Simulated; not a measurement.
The numbers below are computed, except where a source is named.
All-electron atom: B+ in 1s1 2s2 2p1 (not the ground configuration). Level of theory: non-relativistic Kohn-Sham, r2SCAN, spin-unpolarised, spherical densities, point nucleus; meta-GGA in the generalised Kohn-Sham scheme (a radial shooting solver on a logarithmic mesh with Libxc functionals).

Normalised radial functions P(r) = r R(r), r in bohr:

```
   r/bohr * 1s, o 2s, + 2p (the largest magnitude, 1.62, reaches the edge; | marks zero, & curves that meet)
  0.03035                             + o       *
  0.03706                             +  o       *
  0.04527                             +  o         *
  0.05529                             +   o          *
  0.06753                             +    o            *
  0.08249                             |+   o              *
   0.1007                             |+    o               *
   0.1231                             |+    o                 *
   0.1503                             | +   o                   *
   0.1836                             | +   o                    *
   0.2242                             |  +  o                    *
   0.2739                             |   +o                    *
   0.3345                             |  o +                 *
   0.4086                             |o     +            *
    0.499                           o |       +       *
   0.6095                       o     |         +*
   0.7504                    o        |      *   +
   0.9166                 o           |   *        +
    1.119               o             | *          +
    1.367               o             |*           +
     1.67                o            *          +
     2.04                   o         *        +
    2.491                      o      *      +
    3.043                         o   *   +
    3.717                           o * +
     4.54                            o*+
    5.545                             &
```

1s: eigenvalue -236.02 eV, 0 radial nodes, <r> = 0.309 bohr, 90 % of the charge inside 0.550 bohr. 2s: eigenvalue -24.333 eV, 1 radial node at r = 0.427 bohr, <r> = 1.57 bohr, 90 % of the charge inside 2.45 bohr. 2p: eigenvalue -17.377 eV, 0 radial nodes, <r> = 1.52 bohr, 90 % of the charge inside 2.50 bohr.

The run behind this took 0.06 s (wall time) on one thread (processor not recorded).
